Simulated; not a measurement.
Task: Species: Pu66+. Configuration: [Ar] 3d10 (the NIST ground configuration). Calculated with a radial shooting solver on a logarithmic mesh with Libxc functionals: Dirac Kohn-Sham, BLYP, spin-unpolarised, spherical densities, finite nucleus; Fermi nuclear charge, rms radius 5.8948 fm.

Spin-orbit splittings of the eigenvalues, e(l+1/2) - e(l-1/2), with zeta = 2 splitting/(2l+1) and mean radii in bohr:

| shell | occ. | splitting (eV) | zeta (eV) | <r> j=l-1/2 | <r> j=l+1/2 |
|---|---|---|---|---|---|
| 2p | 6 | ? | ? | 0.04399 | 0.05442 |
| 3p | 6 | 1044 | 695.9 | 0.1306 | 0.1479 |
| 3d | 10 | 214.0 | 85.62 | 0.1269 | 0.1320 |

Estimate the 2p splitting.

Result: 4290 eV (zeta = 2860 eV).

Run time: the run behind this took 0.07 s of wall time on one thread (processor not recorded).
